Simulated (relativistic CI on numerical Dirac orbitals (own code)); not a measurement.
Radial Dirac CI calculation of Lr57+.

Command:

```sh
python run_levels.py task.json out
```

Input:

```
atom Lr  Z=103  charge=57  electrons=46
nucleus A=266  rms_radius_fm=5.9465
hamiltonian dirac-coulomb  breit=on  qed=on  c_scale=1
orbitals kli  potential=per-configuration
slater_scale 1
correlation none
mixing on
grid step=0.0125 r_max=2.6
scf mixing=0.4 start=green max_iterations=30 tolerance=2e-08 node_fill=0.05
configurations
  [Kr] 4d10
  [Kr] 4d9 4f
  [Ar] 3d10 4s2 4p5 4d10 4f
end
```

Output:

```
SCF 1: [Kr] 4d10
 iter      energy (Ha)   residual   last orbital (Ha)
    1    -34883.645185   9.17e+00   -216.17239
    2    -35172.551888   5.13e+00   -178.27607
    3    -35298.481632   2.40e-01   -137.80799
    4    -35298.832347   1.46e-01   -138.71743
    5    -35298.929224   1.46e-03   -137.57518
    6    -35298.929253   1.89e-04   -137.57145
    7    -35298.929253   1.24e-05   -137.56944
    8    -35298.929254   7.70e-07   -137.56952
    9    -35298.929254   4.71e-07   -137.56952
   10    -35298.929254   5.89e-10   -137.56951
SCF 2: [Kr] 4d9 4f
 iter      energy (Ha)   residual   last orbital (Ha)
    1    -34865.534319   9.17e+00   -206.52239
    2    -35156.826746   5.12e+00   -166.05399
    3    -35283.492263   2.48e-01   -123.87927
    4    -35283.883454   1.55e-01   -124.86344
    5    -35283.993991   2.26e-03   -123.65838
    6    -35283.994030   3.38e-04   -123.64932
    7    -35283.994034   2.33e-05   -123.64588
    8    -35283.994034   1.72e-06   -123.64606
    9    -35283.994034   6.82e-07   -123.64605
   10    -35283.994034   1.89e-09   -123.64605
SCF 3: [Ar] 3d10 4s2 4p5 4d10 4f
 iter      energy (Ha)   residual   last orbital (Ha)
    1    -34843.027939   9.17e+00   -206.52239
    2    -35135.934896   5.12e+00   -166.04021
    3    -35263.100129   2.48e-01   -123.91763
    4    -35263.512278   1.47e-01   -124.89865
    5    -35263.610405   2.35e-03   -123.70579
    6    -35263.610437   8.15e-04   -123.69860
    7    -35263.610445   2.16e-05   -123.69266
    8    -35263.610445   1.89e-06   -123.69285
    9    -35263.610445   7.49e-07   -123.69284
   10    -35263.610445   3.24e-09   -123.69284
orbital energies (Ha): 3p3/2 -322.7716  3d3/2 -299.3886  3d5/2 -287.9956  4s -178.4121  4p1/2 -171.3513  4p3/2 -151.9427  4d3/2 -141.2282  4d5/2 -137.5695
configuration averages (Ha): Dirac-Coulomb, Breit, QED
  4p6 4d10                    -35298.929254   56.020512   41.156615
  4p6 4d9 4f                  -35283.994034   55.925573   41.152614
  4p5 4d10 4f                 -35263.610445   55.787971   41.114132
levels: no., configuration, term, J, E (cm-1), weight
   1 4p6 4d10               1S   0                0.0  1.00
   2 4p6 4d9 4f             3P*  0          2677924.3  1.00
   3 4p6 4d9 4f             3P*  1          2725500.6  0.69
   4 4p6 4d9 4f             3H*  5          2768750.8  0.54
   5 4p6 4d9 4f             3D*  2          2782335.7  0.53
   6 4p6 4d9 4f             3F*  3          2818233.0  0.55
   7 4p6 4d9 4f             3G*  4          2825138.7  0.50
   8 4p6 4d9 4f             3H*  6          2982963.7  1.00
   9 4p6 4d9 4f             1D*  2          2997875.1  0.51
  10 4p6 4d9 4f             3F*  4          3051155.8  0.66
  11 4p6 4d9 4f             3G*  5          3073206.0  0.82
  12 4p6 4d9 4f             3D*  3          3082360.3  0.47
  13 4p6 4d9 4f             3D*  1          3197957.1  0.57
  14 4p6 4d9 4f             3H*  4          3541256.7  0.82
lowest total energy -35201.752126 Ha
end: converged
```

Against the reference input this run has: iteration limit 30. The reference run ends at -35201.752126 Ha with Breit and QED terms. The change (iteration limit 30) leaves the energy and the levels as they were.
